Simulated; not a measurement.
Reactions of CH7AlBN, SMILES `[CH3][AlH][BH]N`.

Calculated with an electronic-structure code (gas phase, PBE0-D4/def2-TZVP geometries, no zero-point term in ΔE). CBS: MP2 limit from def2 TZ/QZ plus the TZ coupled-cluster correction, frozen cores. This one scheme is used for every species. Each species was taken in one conformer, which may not be the lowest.

```csv
reaction,CCSD(T)/CBS(def2) (eV)
`[CH3][AlH][BH]N` + `NC=O` → `NBNC=O` + `[CH3][AlH2]`,-1.17
`[CH3][AlH][BH]N` + `[SiH3]N[SiH3]` → `[CH3][AlH][N]([SiH3])[SiH3]` + `BN`,-1.56
`[CH3][AlH][BH]N` + `C[SiH2]N` → `[CH3][AlH][NH][SiH2]C` + `BN`,-1.55
`[CH3][AlH][BH]N` + `FCS` → `[CH3][AlH][S]CF` + `BN`,?
`[CH3][AlH][BH]N` + H₂S → `[CH3][AlH][BH]S` + NH₃,?
`[CH3][AlH][BH]N` + `CC` → `CC[BH][AlH][CH3]` + NH₃,1.52
`[CH3][AlH][BH]N` + H₂ → `BN` + `[CH3][AlH2]`,-0.56
`[CH3][AlH][BH]N` + `CC[SiH](N)[SiH3]` → `CC[BH][AlH][CH3]` + `N[SiH](N)[SiH3]`,0.86
`[CH3][AlH][BH]N` + `N=CO` → `NB/N=C/O` + `[CH3][AlH2]`,?
`[CH3][AlH][BH]N` + `BO` → `B[O][AlH][CH3]` + `BN`,-1.88
```

(1) Fill in the missing values. (Estimate.)

Largest T1 diagnostic: 0.016, for `NC=O`.

Answers

(1) Computed: `[CH3][AlH][BH]N` + `FCS` → `[CH3][AlH][S]CF` + `BN`: -1.62 eV; `[CH3][AlH][BH]N` + H₂S → `[CH3][AlH][BH]S` + NH₃: +0.32 eV; `[CH3][AlH][BH]N` + `N=CO` → `NB/N=C/O` + `[CH3][AlH2]`: -1.04 eV.

Wall times of runs on species here: PBE0-D4/def2-TZVP vibrational analysis (20 runs), 0.15 s to 4.6 min each. They ran on 2 to 4 threads of various AMD EPYC, Arm Neoverse and Intel Xeon processors (where recorded), plus one NVIDIA H100 GPU for one of the runs. Some shared hosts and GPUs; development build.
